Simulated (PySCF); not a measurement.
Species: [MnO4]2- (charge -2 and doublet state).
Z-matrix (Å and degrees, PBE0-D3(BJ)/def2-SVP geometry), rows numbered from 1:
```
Mn
O   1  1.6296
O   1  1.6279  2  108.65
O   1  1.6292  2  110.81  3  -119.65
O   1  1.6293  2  109.02  3   120.65
```

Jobs on this species (5 atoms, 59 electrons) with PySCF (density fitting). Hardware of each: Arm Neoverse V1, one thread, on a shared host. The host was shared with other jobs, so the times are rough. Peak memory is the resident size of the whole Python process, interpreter and libraries included.

```
                                                                                                   level and settings                                                               work  basis functions  SCF cycles  wall time  peak memory
     UKS PBE0, IGLO-III on O, def2-TZVP with a decontracted core on Mn, non-relativistic, mean-field spin-orbit, GIAO  unrestricted SCF, g, hyperfine, density and orbital grids written              220           ?          ?            ?
UKS BHandHLYP, IGLO-III on O, def2-TZVP with a decontracted core on Mn, non-relativistic, mean-field spin-orbit, GIAO                                     unrestricted SCF, g, hyperfine              220          61    2.5 min     0.95 GiB
                                                                                   PBE0-D3(BJ)/def2-SVP, grid level 1       geometry optimisation from a GFN2-xTB start shaken at random               87         204    2.0 min     0.37 GiB
    UKS B3LYP, IGLO-III on O, def2-TZVP with a decontracted core on Mn, non-relativistic, mean-field spin-orbit, GIAO                                     unrestricted SCF, g, hyperfine              220          35    2.1 min     0.95 GiB
      UKS PBE, IGLO-III on O, def2-TZVP with a decontracted core on Mn, non-relativistic, mean-field spin-orbit, GIAO                                     unrestricted SCF, g, hyperfine              220          95    1.8 min     0.78 GiB
```

Fill in the missing figures.

- UKS PBE0, IGLO-III on O, def2-TZVP with a decontracted core on Mn, non-relativistic, mean-field spin-orbit, GIAO; unrestricted SCF, g, hyperfine, density and orbital grids written: 3.3 min, 0.83 GiB, 99 SCF cycles

What do all jobs in the table cost together?

About 12 min; the longest takes about 28 % of that, and about 1.8 times as long as the shortest.
